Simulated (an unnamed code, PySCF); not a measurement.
Species: CH3N, charge 0, multiplicity 1. 
Coordinates optimised at B3LYP-D3(BJ)/def2-TZVP (unnamed code):
SMILES: C=N
```xyz
5

C     -0.5561     0.1803     0.0310
N      0.6007    -0.3213    -0.0448
H     -1.4210    -0.4825    -0.0049
H     -0.7700     1.2493     0.1322
H      1.3223     0.4006     0.0002
```

Quantity: vertical ionisation energy (to the doublet state of charge +1; each state is the SCF solution reached for its spin; the UHF <S^2> is 0.88 for the doublet (pure: 0.75)), in eV. Correlated levels leave the core frozen; radicals and triplets are spin-unrestricted; no spin-orbit term is included. No relativistic terms. CBS(X,Y): correlation extrapolated as X^-3; Hartree-Fock from the larger set.

| level | program | vertical ionisation energy (eV) |
|---|---|---|
| HF/def2-TZVPPD | unnamed code | 9.29 |
| PBE/def2-TZVPD | unnamed code | 10.48 |
| CAM-B3LYP/def2-TZVPD | unnamed code | 10.65 |
| MP2/def2-SVPD | unnamed code | 10.83 |
| MP2/aug-cc-pVTZ | unnamed code | 11.03 |
| RI-MP2/aug-cc-pVTZ | unnamed code | 11.03 |
| SCS-MP2/aug-cc-pVDZ | unnamed code | 10.85 |
| SCS-MP2/def2-SVPD | unnamed code | 10.81 |
| SCS-MP2/def2-TZVPPD | unnamed code | 11.00 |
| SCS-MP2/def2-QZVPPD | unnamed code | 11.08 |
| CCSD/aug-cc-pVTZ | unnamed code | 10.59 |
| CCSD/def2-TZVPPD | unnamed code | 10.57 |
| CCSD/CBS(def2-TZVPPD,def2-QZVPPD) | unnamed code | 10.66 |
| CCSD(T)/aug-cc-pVTZ | unnamed code | 10.66 |
| CCSD(T)/CBS(def2-TZVPPD,def2-QZVPPD) | unnamed code | 10.73 |

For comparison, minus the highest occupied orbital energy (PySCF): 7.97 eV at PW6B95/def2-TZVPD, 11.72 eV at HF/def2-TZVPD, 8.65 eV at MN15/def2-TZVPD.
